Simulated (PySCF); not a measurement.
What settings do to a single point of [OsO2F2]2+

The sound run of [OsO2F2]2+ (singlet) uses PySCF 2.14.0, RKS PBE, Os def2-SVP with ECP60, O def2-SVP, F def2-SVP; non-relativistic Hamiltonian with scalar-relativistic core potentials where named; density fitting; no spin-orbit coupling, grid (50, 194), threshold 1e-8 Eh and 55 cycles, at the relaxed geometry:

```xyz
5

Os    0.0000    0.0000   -0.0525
O     0.9361    0.9361    0.9623
O    -0.9361   -0.9361    0.9623
F     1.0883   -1.0883   -0.9687
F    -1.0883    1.0883   -0.9687
```

There Os1 has a Mulliken charge of 1.71 e and the dipole about the centre of mass is 0.15 D. Each run below changes one thing and starts from free metal ions and neutral atoms unless it says otherwise; with 55 cycles, smearing, a level shift and second-order steps follow where DIIS fails, and their cycles count. Energy shifts count from the sound run.

```json
{"change": "cycle limit 3", "outcome": "not converged", "cycles": "3", "energy shift (eV)": "–", "largest force component (eV/Å)": "–", "charge on Os1 (e)": "–", "dipole about the centre of mass (D)": "–"}
```

Task: One further run converged with energy shift (eV) 1.33, largest force component (eV/Å) 5.04, charge on Os1 (e) 1.76, dipole about the centre of mass (D) 0.14. Which change was it?
A. all coordinates × 0.94
B. start from the bare core Hamiltonian, limit 81 cycles
C. threshold 1e-06

Result: A.

Task: And the other changes listed?

Result: 
```
                                               change    outcome  cycles  energy shift (eV)  largest force component (eV/Å)  charge on Os1 (e)  dipole about the centre of mass (D)
start from the bare core Hamiltonian, limit 81 cycles  converged      16             0.0000                            0.00               1.71                                 0.15
                                      threshold 1e-06  converged      11             0.0000                            0.00               1.71                                 0.15
```

Forces carry noise of the integration grid, about 0.01 to 0.03 eV/Å.

Cost: 6 timed runs behind this (inputs of 5 atoms; 1 unconverged or failed) lasted 0.7 to 19 s of wall time each (median 3.6 s), on 2 threads of Arm Neoverse V1. The hosts were shared, so the times are rough.
